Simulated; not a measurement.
Program: an electronic-structure code.

input.yaml

```yaml
crystal:
  lattice:
    - [9.864, 0.0, 0.0]
    - [-4.932, 8.542475, 0.0]
    - [0.0, 0.0, 11.0]
  atoms:
    - { symbol: C, position: [-0.00059858, -0.0022665, 0.09552153] }
    - { symbol: C, position: [0.16849335, 0.08227987, 0.09552863] }
    - { symbol: C, position: [-0.01101141, 0.24264032, 0.13269333] }
    - { symbol: C, position: [0.17886544, 0.33756752, 0.13279821] }
    - { symbol: C, position: [-0.00076477, 0.49710274, 0.09569478] }
    - { symbol: C, position: [0.16864751, 0.58180283, 0.09572254] }
    - { symbol: C, position: [0.00032483, 0.7479371, 0.08548604] }
    - { symbol: C, position: [0.16756278, 0.83155334, 0.0854777] }
    - { symbol: C, position: [0.25084233, -0.00200424, 0.08581631] }
    - { symbol: C, position: [0.41729863, 0.08140989, 0.08195756] }
    - { symbol: C, position: [0.25385594, 0.24636472, 0.10038749] }
    - { symbol: C, position: [0.41776217, 0.33099217, 0.08592044] }
    - { symbol: C, position: [0.25460452, 0.50327896, 0.10018753] }
    - { symbol: C, position: [0.41847023, 0.58291909, 0.08590336] }
    - { symbol: C, position: [0.25084828, 0.74831441, 0.08596485] }
    - { symbol: C, position: [0.41747261, 0.83157688, 0.08198848] }
    - { symbol: C, position: [0.50095148, -0.00172524, 0.08155124] }
    - { symbol: C, position: [0.66657451, 0.08109705, 0.08488252] }
    - { symbol: C, position: [0.50049615, 0.24761216, 0.07990734] }
    - { symbol: C, position: [0.66673431, 0.33173243, 0.07988626] }
    - { symbol: C, position: [0.5012921, 0.4984537, 0.0849382] }
    - { symbol: C, position: [0.66692262, 0.58125975, 0.08158302] }
    - { symbol: C, position: [0.50112902, 0.74893399, 0.07991223] }
    - { symbol: C, position: [0.66736597, 0.83105078, 0.07992393] }
    - { symbol: C, position: [0.75009997, -0.00283352, 0.08588468] }
    - { symbol: C, position: [0.91401708, 0.07644564, 0.10032489] }
    - { symbol: C, position: [0.74939251, 0.24837818, 0.08583294] }
    - { symbol: C, position: [0.91326179, 0.33261558, 0.10009815] }
    - { symbol: C, position: [0.75040463, 0.49804148, 0.08198777] }
    - { symbol: C, position: [0.91703354, 0.58141468, 0.08596368] }
    - { symbol: C, position: [0.75057823, 0.74805046, 0.08198208] }
    - { symbol: C, position: [0.91704618, 0.83109514, 0.08582804] }
    - { symbol: C, position: [0.08381341, 0.2936689, 0.24287191], spin: 0.16 }
    - { symbol: H, position: [0.08362404, 0.36947395, 0.31504713] }
magnetization:
  spin_polarized: true
basis:
  ecutwfc: 420.0
kpoints:
  mp_grid: { grid: [2, 2, 1] }
hamiltonian:
  xc: pbesol
scf:
  occupations: { method: gaussian, width: 0.05 }
  lower_state_search: "off"
  max_iter: 3
neb:
  images: 5
  f_tol: 0.05
  initial_path: idpp
  max_iterations: 8
  spring: 2.0
  final_atoms:
    - { symbol: C, position: [0.00134271, -0.00151729, 0.08966123] }
    - { symbol: C, position: [0.16592932, 0.07905811, 0.09710589] }
    - { symbol: C, position: [-0.00573755, 0.24637875, 0.10732547] }
    - { symbol: C, position: [0.16855286, 0.33817194, 0.13434614] }
    - { symbol: C, position: [0.00061375, 0.50000944, 0.08599518] }
    - { symbol: C, position: [0.16906982, 0.58410469, 0.08752456] }
    - { symbol: C, position: [0.00103522, 0.74929074, 0.07910276] }
    - { symbol: C, position: [0.16714603, 0.83250948, 0.07960135] }
    - { symbol: C, position: [0.24973516, -0.00083962, 0.08654086] }
    - { symbol: C, position: [0.41829485, 0.08357822, 0.08687409] }
    - { symbol: C, position: [0.25515524, 0.24635925, 0.1379797] }
    - { symbol: C, position: [0.42187327, 0.33537797, 0.09662338] }
    - { symbol: C, position: [0.25295622, 0.50365091, 0.09744849] }
    - { symbol: C, position: [0.41653741, 0.58338908, 0.08797207] }
    - { symbol: C, position: [0.25161694, 0.74997624, 0.08025992] }
    - { symbol: C, position: [0.4178352, 0.83312282, 0.0805549] }
    - { symbol: C, position: [0.50121846, 0.00085753, 0.08205674] }
    - { symbol: C, position: [0.66770589, 0.08350531, 0.08126722] }
    - { symbol: C, position: [0.50187489, 0.25071818, 0.08614443] }
    - { symbol: C, position: [0.66787096, 0.33358256, 0.07844608] }
    - { symbol: C, position: [0.5011446, 0.49839593, 0.08746873] }
    - { symbol: C, position: [0.66778791, 0.582362, 0.07899908] }
    - { symbol: C, position: [0.50025211, 0.74961784, 0.08044295] }
    - { symbol: C, position: [0.6674832, 0.83217719, 0.07926451] }
    - { symbol: C, position: [0.75059633, -0.00170547, 0.08205675] }
    - { symbol: C, position: [0.91563382, 0.08000465, 0.09144486] }
    - { symbol: C, position: [0.75047796, 0.2500209, 0.07935664] }
    - { symbol: C, position: [0.91627548, 0.33414127, 0.08636257] }
    - { symbol: C, position: [0.75098469, 0.49955785, 0.07819674] }
    - { symbol: C, position: [0.91791121, 0.5823505, 0.07953507] }
    - { symbol: C, position: [0.75089624, 0.74916531, 0.07855212] }
    - { symbol: C, position: [0.91727627, 0.83180139, 0.08026431] }
    - { symbol: C, position: [0.06305497, 0.29739315, 0.24208414] }
    - { symbol: H, position: [0.26737599, 0.23065476, 0.2376865] }
  order_check: true
```

Command:

```bash
$ dft run input.yaml --threads 4 --pin off --max-ram 10240MiB --backend cpu --events-out ev --progress --plain --runs-dir out
```

Task: Does this input run?

Result: The calculation stopped without meeting its thresholds.

```
[...]
Error: did not converge after 3 iterations: dr2 = 3.54e0 (threshold 1.00e-7), under the density mixer `msr1`, which `scf.mixing.algorithm: auto` chose by the deck's other keys (type `scf.mixing.algorithm: msr1` to keep it); raise `scf.max_iter`, which need not help a stalled SCF, or adjust the mixing (`scf.mixing`) or, under a smearing, its width (`scf.occupations.width`, in either direction: another width is another result); this run sums exchange and correlation on more points than the dense …
```

Run time: the run behind this (34 atoms in its input, 3 SCF iterations) lasted 3.8 s of wall time on 4 threads of Intel Xeon 6975P-C (Granite Rapids), with a peak memory of 2.2 GiB. The host was shared, and the program was a development build.
